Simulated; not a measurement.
The numbers below are computed, except where a source is named.
Initial-state core-level shifts of neutral astatine when its valence configuration changes from [Hg] 6p5. Level of theory: Dirac Kohn-Sham, PBE, spin-unpolarised, spherical densities, finite nucleus; open shells fill j = l - 1/2 first; Fermi nuclear charge, rms radius 5.5391 fm (a radial shooting solver on a logarithmic mesh with Libxc functionals). Shifts are changes of the shell-averaged eigenvalues in eV (positive: less bound); the change of the density at the nucleus, which sets a Mossbauer isomer shift, is in e/bohr^3, on a base of 3.503e+06.

| valence | 2s | 3p | 4p | 4d | density at nucleus |
|---|---|---|---|---|---|
| [Xe] 4f14 5d9.5 6s2 6p5.5 | -3.485 | -3.418 | -3.333 | -3.328 | +63.2 |
| [Xe] 4f14 5d10 6s1 6p6 | -1.938 | -1.946 | -1.944 | -1.941 | -445.5 |
| [Xe] 4f14 5d9 6s2 6p6 | -6.996 | -6.856 | -6.678 | -6.669 | +127.1 |
| [Xe] 4f14 5d10 6s1.5 6p5.5 | -0.979 | -0.983 | -0.982 | -0.980 | -219.4 |
| [Xe] 4f13 5d10 6s2 6p6 | -24.428 | -26.783 | -22.229 | -21.561 | +438.8 |

Run times: 6 timed runs behind this needed 0.18 to 0.19 s of wall time each (median 0.19 s), on one thread (processor not recorded).
